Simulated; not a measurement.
Cartesian coordinates in Å:
```
C -2.3200 0.1843 -0.9782
O -1.0496 0.0745 -0.4411
Sc 0.6697 -0.0558 0.2821
N 2.1714 1.0241 -0.4682
N 1.0318 -1.2767 1.8192
H -2.5650 -0.6886 -1.5967
H -2.4101 1.0765 -1.6111
H -3.0800 0.2554 -0.1897
H 3.1301 1.0191 -0.1413
H 2.1278 1.6756 -1.2414
H 1.9262 -1.4114 2.2753
H 0.3676 -1.8769 2.2911
```

Charge 0, multiplicity 1.

Q: List the B3LYP/def2-TZVPP orbital energies in eV (the Gaussian-basis code of the program). (An estimate is asked.)

A: Computed: Occupied: -4399.35, -519.66, -478.63, -394.89, -394.86, -394.84, -388.08, -388.07, -277.70, -56.31, -34.62, -34.48, -34.33, -26.21, -21.59, -21.47, -17.74, -12.29, -12.11, -11.86, -11.85, -11.82, -9.43, -9.10, -7.56, -7.40, -6.61, -6.47. Lowest empty: -1.48, 0.20, 0.27, 0.29, 0.31, 0.94, 1.13, 1.31.

B3LYP here is the variant with VWN-RPA as its local correlation; programs differ in this.
